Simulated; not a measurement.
Species: Md3+. Configuration: [Rn] 5f12 (the NIST ground configuration).

All-electron calculation, Dirac Kohn-Sham, LDA (Slater exchange, VWN5 correlation), spin-unpolarised, spherical densities, finite nucleus; open shells are shared between the two j in proportion to 2j + 1; Fermi nuclear charge, rms radius 5.89 fm (estimated from 0.836 A^(1/3) + 0.57 fm). Program: a radial shooting solver on a logarithmic mesh with Libxc functionals.

Energy parts (eV):
part                       energy
total                  -973953.89
kinetic                1262076.09
electron-nucleus      -2576632.08
Hartree                 355666.42
exchange-correlation    -15064.31

Orbitals (lengths in bohr, moments of r in powers of bohr; <r^-3> diverges for s and p1/2):
| orbital | occ. | eigenvalue (eV) | <r^-3> | <1/r> | <r^4> | small-component weight |
|---|---|---|---|---|---|---|
| 1s1/2 | 2 | -145691.4 | - | 146.2 | 1.176e-07 | 1.59e-01 |
| 2s1/2 | 2 | -28253.08 | - | 37.86 | 0.00001513 | 3.82e-02 |
| 2p1/2 | 2 | -27388.37 | - | 37.97 | 8.334e-06 | 3.85e-02 |
| 2p3/2 | 4 | -21236.60 | 49850 | 25.41 | 0.00001882 | 3.11e-02 |
| 3s1/2 | 2 | -7358.147 | - | 13.60 | 0.0005378 | 1.33e-02 |
| 3p1/2 | 2 | -6950.466 | - | 13.54 | 0.0004456 | 1.33e-02 |
| 3p3/2 | 4 | -5498.948 | 12890 | 10.20 | 0.0008038 | 1.11e-02 |
| 3d3/2 | 4 | -4854.014 | 2317 | 10.11 | 0.0004959 | 1.10e-02 |
| 3d5/2 | 6 | -4577.087 | 1678 | 9.508 | 0.0005826 | 1.05e-02 |
| 4s1/2 | 2 | -1991.971 | - | 5.837 | 0.01044 | 5.00e-03 |
| 4p1/2 | 2 | -1800.674 | - | 5.737 | 0.01033 | 4.91e-03 |
| 4p3/2 | 4 | -1404.616 | 3579 | 4.589 | 0.01741 | 4.06e-03 |
| 4d3/2 | 4 | -1101.734 | 616.8 | 4.420 | 0.01729 | 3.85e-03 |
| 4d5/2 | 6 | -1031.811 | 432.8 | 4.207 | 0.01981 | 3.66e-03 |
| 4f5/2 | 6 | -632.2619 | 112.9 | 3.973 | 0.01817 | 3.31e-03 |
| 4f7/2 | 8 | -612.7147 | 104.2 | 3.893 | 0.01937 | 3.23e-03 |
| 5s1/2 | 2 | -482.8197 | - | 2.662 | 0.1676 | 1.76e-03 |
| 5p1/2 | 2 | -402.8429 | - | 2.553 | 0.1919 | 1.66e-03 |
| 5p3/2 | 4 | -298.6256 | 935.2 | 2.109 | 0.3288 | 1.33e-03 |
| 5d3/2 | 4 | -181.3571 | 138.8 | 1.891 | 0.4995 | 1.11e-03 |
| 5d5/2 | 6 | -165.9743 | 95.29 | 1.804 | 0.5843 | 1.04e-03 |
| 5f5/2 | 5.14286 | -37.0109 | 13.86 | 1.303 | 3.177 | 5.80e-04 |
| 5f7/2 | 6.85714 | -34.7318 | 12.37 | 1.264 | 3.671 | 5.50e-04 |
| 6s1/2 | 2 | -91.4863 | - | 1.111 | 3.948 | 4.31e-04 |
| 6p1/2 | 2 | -67.1418 | - | 0.9929 | 6.106 | 3.51e-04 |
| 6p3/2 | 4 | -50.3965 | 140.1 | 0.8063 | 12.23 | 2.46e-04 |
| 6d3/2 | 0 | -24.5723 | 11.11 | 0.5683 | 49.13 | 1.20e-04 |
| 6d5/2 | 0 | -23.3698 | 7.408 | 0.5407 | 58.16 | 1.09e-04 |
| 6f5/2 | 0 | -8.8949 | 0.3851 | 0.2523 | 1085 | 2.62e-05 |
| 6f7/2 | 0 | -8.8302 | 0.3788 | 0.2504 | 1130 | 2.65e-05 |
| 7s1/2 | 0 | -24.9396 | - | 0.4451 | 116.0 | 8.27e-05 |
| 7p1/2 | 0 | -19.2837 | - | 0.3863 | 206.9 | 6.47e-05 |
| 7p3/2 | 0 | -16.4797 | 25.63 | 0.3371 | 351.6 | 5.28e-05 |

The highest occupied level is 5f7/2 at -34.732 eV. The density falls to 0.001 e/bohr^3 at r = 3.29 bohr. For comparison, the ionisation energy in NIST's Atomic Spectra Database is 40.0 eV (semi-empirical). In exact Kohn-Sham theory the highest level is minus the ionisation energy, but local and semilocal functionals leave it too shallow, through self-interaction and a potential that decays too fast; potentials with the right tail come closer. The electron density at the nucleus is 1.322e+07 e/bohr^3.

Beside tabulated values, note that spin-unpolarised runs miss the spin-polarisation part of the exchange energy of open shells.

The calculation behind this took 0.29 s of wall time on one thread (processor not recorded).
